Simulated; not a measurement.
The numbers below are computed, except where a source is named.
All-electron atom: Ba2+ in [Xe].

Code: a radial shooting solver on a logarithmic mesh with Libxc functionals. Model: Dirac Kohn-Sham, exchange-only LDA, spin-unpolarised, spherical densities, finite nucleus; Fermi nuclear charge, rms radius 4.8378 fm.

Energy parts (eV):
total: -221142.40
kinetic: 236106.51
electron-nucleus: -537553.07
Hartree: 85370.68
exchange: -5066.52

Orbitals (lengths in bohr, moments of r in powers of bohr; r(90%) holds 90 % of the orbital's charge):
| orbital | occ. | eigenvalue (eV) | <r^2> | r(90%) | <1/r> |
|---|---|---|---|---|---|
| 1s1/2 | 2 | -37196.17 | 0.0008899 | 0.0461 | 60.64 |
| 2s1/2 | 2 | -5886.787 | 0.01417 | 0.170 | 14.24 |
| 2p1/2 | 2 | -5548.650 | 0.01042 | 0.151 | 14.23 |
| 2p3/2 | 4 | -5167.445 | 0.01169 | 0.159 | 12.99 |
| 3s1/2 | 2 | -1250.476 | 0.09762 | 0.429 | 5.112 |
| 3p1/2 | 2 | -1108.206 | 0.09233 | 0.424 | 5.028 |
| 3p3/2 | 4 | -1034.573 | 0.1001 | 0.440 | 4.719 |
| 3d3/2 | 4 | -783.8907 | 0.08274 | 0.415 | 4.583 |
| 3d5/2 | 6 | -768.1774 | 0.08496 | 0.420 | 4.504 |
| 4s1/2 | 2 | -253.6686 | 0.5137 | 0.971 | 2.105 |
| 4p1/2 | 2 | -201.9484 | 0.5536 | 1.02 | 2.000 |
| 4p3/2 | 4 | -186.4803 | 0.5982 | 1.06 | 1.898 |
| 4d3/2 | 4 | -101.8612 | 0.7362 | 1.20 | 1.670 |
| 4d5/2 | 6 | -99.2365 | 0.7550 | 1.22 | 1.645 |
| 5s1/2 | 2 | -44.6399 | 2.999 | 2.35 | 0.8124 |
| 5p1/2 | 2 | -31.0938 | 3.864 | 2.70 | 0.7108 |
| 5p3/2 | 4 | -28.9476 | 4.215 | 2.82 | 0.6758 |

The highest occupied level is 5p3/2 at -28.948 eV. Summed over all electrons, <r^2> = 44.31 bohr^2, which gives a Langevin (diamagnetic) susceptibility term of -35.1 x 10^-6 cm^3/mol. The density falls to 0.001 e/bohr^3 at r = 3.76 bohr.

The run behind this took 0.12 s (wall time) on one thread (processor not recorded).
